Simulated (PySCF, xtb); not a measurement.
B(H)2(Cl)(NH3) (BClH₅N), SMILES BCl.N (of its parts, which are bonded in the computed structure), neutral, multiplicity 1.

Harmonic wavenumbers (cm⁻¹) from GFN2-xTB (xtb) at its own minimum, in rising order: 146, 271, 527, 659, 661, 787, 878, 981, 1052, 1210, 1248, 1462, 1491, 2523, 2535, 3387, 3398, 3411.

Q: What does B3LYP-D3(BJ)/def2-TZVP (PySCF) give at its own minimum? (An estimate is asked for; the answer gives what the named calculation found.)

A: 206, 281, 596, 668, 676, 875, 880, 1087, 1153, 1213, 1354, 1644, 1663, 2511, 2569, 3428, 3529, 3535. Paired by order, the mean absolute difference is 70 cm⁻¹ and the zero-point energies are 38.1 and 39.8 kcal/mol.
